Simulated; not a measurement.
Results of a calculation; reference values are marked as such.
The promethium ion Pm53+, configuration [He] 2s2 2p4.

Level of theory: Dirac Kohn-Sham, PBE, spin-unpolarised, spherical densities, finite nucleus; open shells fill j = l - 1/2 first; Fermi nuclear charge, rms radius 4.962 fm (a radial shooting solver on a logarithmic mesh with Libxc functionals).

Energy parts (eV):
part                      energy
total                 -176693.84
kinetic                196121.93
electron-nucleus      -382464.56
Hartree                 12071.44
exchange-correlation    -2422.66

Orbitals (lengths in bohr, moments of r in powers of bohr; <r^-3> diverges for s and p1/2; r(max) is where P^2 peaks):
[
 {"orbital": "1s1/2", "occ.": "2", "eigenvalue (eV)": "-49564.70", "<r^-3>": "-", "<1/r>": "67.51", "<r^4>": "1.402e-06", "r(max)": "0.01478"},
 {"orbital": "2s1/2", "occ.": "2", "eigenvalue (eV)": "-11416.22", "<r^-3>": "-", "<1/r>": "16.52", "<r^4>": "0.0001978", "r(max)": "0.08254"},
 {"orbital": "2p1/2", "occ.": "2", "eigenvalue (eV)": "-11140.64", "<r^-3>": "-", "<1/r>": "16.44", "<r^4>": "0.0001197", "r(max)": "0.06233"},
 {"orbital": "2p3/2", "occ.": "2", "eigenvalue (eV)": "-10537.72", "<r^-3>": "9039", "<1/r>": "14.74", "<r^4>": "0.0001507", "r(max)": "0.06762"},
 {"orbital": "3s1/2", "occ.": "0", "eigenvalue (eV)": "-4801.038", "<r^-3>": "-", "<1/r>": "6.906", "<r^4>": "0.004906", "r(max)": "0.2165"},
 {"orbital": "3p1/2", "occ.": "0", "eigenvalue (eV)": "-4708.680", "<r^-3>": "-", "<1/r>": "6.852", "<r^4>": "0.004066", "r(max)": "0.2012"},
 {"orbital": "3p3/2", "occ.": "0", "eigenvalue (eV)": "-4541.016", "<r^-3>": "2607", "<1/r>": "6.379", "<r^4>": "0.004709", "r(max)": "0.2102"},
 {"orbital": "3d3/2", "occ.": "0", "eigenvalue (eV)": "-4433.514", "<r^-3>": "477.6", "<1/r>": "6.276", "<r^4>": "0.002677", "r(max)": "0.1601"},
 {"orbital": "3d5/2", "occ.": "0", "eigenvalue (eV)": "-4389.994", "<r^-3>": "428.5", "<1/r>": "6.153", "<r^4>": "0.002809", "r(max)": "0.1627"}
]

The highest occupied level is 2p3/2 at -10537.7 eV. For comparison, the ionisation energy in NIST's Atomic Spectra Database is 10671 eV (theoretical). In exact Kohn-Sham theory the highest level is minus the ionisation energy, but local and semilocal functionals leave it too shallow, through self-interaction and a potential that decays too fast; potentials with the right tail come closer. Summed over all electrons, <r^2> = 0.05637 bohr^2, which gives a Langevin (diamagnetic) susceptibility term of -0.0446 x 10^-6 cm^3/mol. The electron density at the nucleus is 4.822e+05 e/bohr^3. The density falls to 0.001 e/bohr^3 at r = 0.37 bohr.

Beside tabulated values, note that spin-unpolarised runs miss the spin-polarisation part of the exchange energy of open shells.

Cost: the run behind this took 0.04 s (wall time) on one thread (processor not recorded).
